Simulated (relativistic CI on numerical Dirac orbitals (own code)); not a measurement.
## Level scheme of Ts⁵²⁺

Calculated at this level of theory: Dirac-Coulomb-Breit CI, separate exchange-only KLI orbitals for each configuration, a model potential for QED, unscaled Slater integrals (own radial code, finite nucleus).

Configuration list (outside the closed core [Kr] 4d10): 4f14 5s2 5p3, 4f14 5s2 5p2 5d, 4f14 5s 5p4, 4f14 5s2 5p 5d2, 4f14 5p5, 4f14 5s2 5p2 5f, 4f14 5s 5p3 5d, 4f14 5s2 5p2 5g, 4f14 5s2 5p 5f2, 4f14 5s 5p3 5f, 4f14 5p3 5d2, 4f12 5s2 5p5, 4f14 5s2 5p 5d 5f, 4f14 5s 5p3 5g, 4f14 5s2 5p2 6s, 4f14 5s2 5p 5g2. Levels of other configurations are missing.

```tsv
No.	Configuration	Term	J	E (eV)	%	Next component (%)	Lifetime (s)
41	4f14 5s 5p3 5d	2F°	7/2	739.119	35	26 4D°	4.80e-13
42	4f14 5s 5p3 5d	2D°	3/2	740.173	37	24 2P°	5.74e-13
43	4f14 5s 5p3 5d	4D°	7/2	745.742	39	28 2F°	1.60e-13
44	4f14 5s 5p3 5d	2P°	1/2	750.954	48	34 4D°	6.09e-13
45	4f14 5s2 5p 5d2	2P°	1/2	751.427	46	36 4D°	8.32e-14
46	4f14 5s 5p3 5d	2P°	3/2	754.062	32	20 4P°	1.54e-13
47	4f14 5s2 5p 5d2	2D°	3/2	754.963	41	32 4F°	4.05e-14
48	4f14 5s 5p3 5d	2D°	5/2	756.167	36	26 2F°	1.42e-13
49	4f14 5s2 5p 5d2	4G°	7/2	797.081	51	19 2G°	8.99e-13
50	4f14 5s2 5p 5d2	2D°	5/2	798.592	24	20 4F°	6.07e-13
51	4f14 5s2 5p 5d2	2H°	9/2	800.211	53	28 2G°	1.33e-12
52	4f14 5s2 5p 5d2	4D°	3/2	800.940	42	25 2D°	6.20e-13
53	4f14 5s2 5p 5d2	4P°	1/2	802.076	49	27 4D°	6.19e-13
54	4f14 5s2 5p 5d2	4D°	5/2	814.299	26	26 2D°	5.75e-14
55	4f14 5s2 5p 5d2	2F°	7/2	814.445	43	26 2G°	6.24e-14
56	4f14 5s2 5p 5d2	2P°	3/2	818.329	32	23 4D°	5.57e-14
57	4f14 5s2 5p2 5f	2G°	7/2	838.884	56	39 4G°	4.49e-13
58	4f14 5s2 5p2 5f	4G°	5/2	839.129	46	26 2D°	4.59e-13
59	4f14 5s2 5p2 5f	4F°	3/2	840.895	73	15 2D°	5.08e-13
60	4f14 5s 5p4	4P	3/2	846.385	81	15 2D	1.97e-13
61	4f14 5s2 5p2 5f	2F°	5/2	846.694	56	16 2D°	3.92e-13
62	4f14 5s2 5p2 5f	2H°	9/2	846.800	47	25 4G°	3.45e-13
63	4f14 5s2 5p2 5f	2D°	3/2	849.759	56	28 4D°	4.85e-13
64	4f14 5s2 5p2 5f	4D°	7/2	850.137	31	24 2F°	3.36e-13
65	4f14 5s2 5p2 5f	2P°	1/2	851.021	64	35 4D°	5.20e-13
66	4f14 5s2 5p 5d2	4D°	7/2	853.286	25	21 4f14 5s2 5p2 5f 2G°	5.31e-13
67	4f14 5s2 5p2 5f	2G°	9/2	854.839	28	27 4G°	1.16e-12
68	4f14 5s 5p4	2D	5/2	855.884	67	30 4P	1.88e-13
69	4f14 5s2 5p2 5f	4F°	9/2	858.108	48	29 2G°	6.68e-13
70	4f14 5s2 5p2 5f	2D°	5/2	859.631	34	32 4D°	7.29e-13
71	4f14 5s2 5p2 5f	2H°	11/2	860.569	65	35 4G°	7.42e-13
72	4f14 5s2 5p2 5f	2F°	7/2	860.728	49	25 2G°	7.53e-13
73	4f14 5s2 5p2 5f	2P°	3/2	863.739	30	14 2D°	5.38e-13
74	4f14 5s2 5p2 5f	2D°	5/2	864.292	35	21 2F°	5.86e-13
75	4f14 5s 5p4	2P	1/2	866.621	63	34 4P	7.84e-14
76	4f14 5s 5p4	2D	3/2	866.674	47	44 2P	8.20e-14
77	4f14 5s2 5p 5d2	2F°	5/2	875.764	26	25 4f14 5s2 5p2 5f 2F°	3.96e-13
78	4f14 5s2 5p2 5f	2P°	3/2	876.988	24	24 2D°	3.67e-13
79	4f14 5s2 5p2 5f	2G°	9/2	877.845	30	17 4f14 5s2 5p 5d2 2G°	2.80e-13
80	4f14 5s2 5p2 5f	2F°	7/2	878.162	19	18 4f14 5s2 5p 5d2 2F°	2.31e-13
81	4f14 5s2 5p 5d2	2P°	1/2	878.687	70	21 4D°	3.54e-13
82	4f14 5s2 5p2 5d	2D	3/2	921.569	28	27 4P	7.48e-14
83	4f14 5s2 5p2 5d	4D	5/2	923.090	27	27 2F	9.20e-14
84	4f14 5s2 5p2 5d	4P	1/2	923.701	49	27 2P	8.46e-14
85	4f14 5s2 5p2 5d	2F	7/2	923.912	41	28 2G	9.88e-14
```

Energies count from the lowest computed level; ° marks odd parity; lifetimes are radiative, by E1, M1, E2, M2 decay to levels of this space only.

The mean weight of the leading LS term, summed over parents, in these 45 levels is 43 %, and that of the leading jj configuration (from the same eigenvectors) 88 %, so jj coupling describes them better and the LS labels are nominal.

At this charge energies of transitions that change n are usually good to better than 1 %, and those within a shell (Δn = 0) to a few per cent.

LS names give the leading component of a level, which can be under half, so a name can repeat, a term be missing and a line seem to break the LS rules.

Time and hardware: the run behind this took 0.93 s of wall time on one thread (processor not recorded).
